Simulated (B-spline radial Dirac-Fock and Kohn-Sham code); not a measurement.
How the binding energies of Th⁶³⁺ add up

System: the Th⁶³⁺ ion, [Ar] 3d9; nuclear rms radius 5.7848 fm (A = 232).

Model: Dirac-Fock ΔSCF + Breit + QED. Program: a radial finite-basis atomic code. Electron correlation is not included. Energies are counted from the vacuum level.

All terms are in eV, carry their sign (relaxation lowers the binding energy) and add up to the binding energy; ⟨r⟩ is the mean radius of the orbital in the initial state.

```
subshell  −ε (Koopmans)  relaxation    Gaunt  retardation  self-energy  vacuum polarisation  binding energy  ⟨r⟩ (bohr)
      1s       114560.0      -55.25  -488.24        46.23      -312.87                75.63        113825.5       0.014
      2s        24653.6      -19.00   -60.08         4.61       -50.89                11.79         24540.1       0.058
   2p1/2        23899.5      -23.61  -100.58         9.63        -4.20                 1.30         23782.0       0.047
   2p3/2        20437.8      -19.01   -64.79        15.07        -4.89                -0.31         20363.9       0.057
      3s         8989.7       -2.88   -13.88         1.21       -12.71                 2.91          8964.3       0.148
   3p1/2         8661.1       -3.60   -22.48         1.99        -1.53                 0.38          8635.8       0.139
   3p3/2         7812.8       -2.66   -14.45         3.52        -1.53                -0.08          7797.6       0.155
      3d         7219.7       -3.74    -9.15         1.29         0.29                -0.09          7208.3       0.138
```

For the deepest level, K (1s), the Breit terms make up -0.388 % of the binding energy, QED -0.208 % and orbital relaxation -0.049 %.

Going to the tabulated ground configuration of the next ion removes an electron from M4,5 (3d), computed at 7208.3 eV. NIST lists 7130 ± 19 eV as the ionisation energy of this species (theoretical), -78.30 eV from the computed value. Where a p, d or f shell is open in either ion the computed value averages over both j values and all terms, while the table refers to the lowest levels; that difference holds spin-orbit splitting (largest in heavy or highly charged ions), term energies where several electrons share open shells, and correlation, and it can reach 10 % or more.
